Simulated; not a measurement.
Results of a calculation; reference values are marked as such.
Ru II, 43 electrons, occupied as [Kr] 4d7 (the NIST ground configuration). Level of theory: scalar-relativistic Kohn-Sham, BLYP, spin-unpolarised, spherical densities, point nucleus (a radial shooting solver on a logarithmic mesh with Libxc functionals).

Local quantities along the radius. ELF = 1/(1 + alpha^2) is the electron localisation function; alpha = (tau - tau_W)/tau_unif compares the Pauli kinetic energy density with that of the uniform gas. tau is taken from the large components.

```
   r/bohr * ELF (the largest magnitude, 0.999, reaches the edge; | marks zero)
 0.002398 |                                                      *
 0.003224 |                                                      *
 0.004334 |                                                      *
 0.005827 |                                                      *
 0.007834 |                                                      *
  0.01053 |                                                      *
  0.01416 |                                                      *
  0.01904 |                                                    *
   0.0256 |                                                *
  0.03442 |                                *
  0.04627 |                 *
  0.06271 |                     *
  0.08431 |                                    *
   0.1134 |                                         *
   0.1524 |                            *
   0.2049 |               *
   0.2755 |                               *
   0.3704 |                                          *
    0.498 |                              *
   0.6695 |         *
   0.9001 |                                *
     1.21 |                                        *
    1.627 |                           *
    2.205 |           *
    2.965 |   *
    3.986 |*
    5.359 *
    7.205 *
```

On this mesh the ELF has minima near r = 0.054, 0.20, 0.67 bohr, which separate the shells, and maxima near 0.11 (0.76), 0.37 (0.78), 1.0 (0.74).

Run time: the run behind this took 0.15 s of wall time on one thread (processor not recorded).
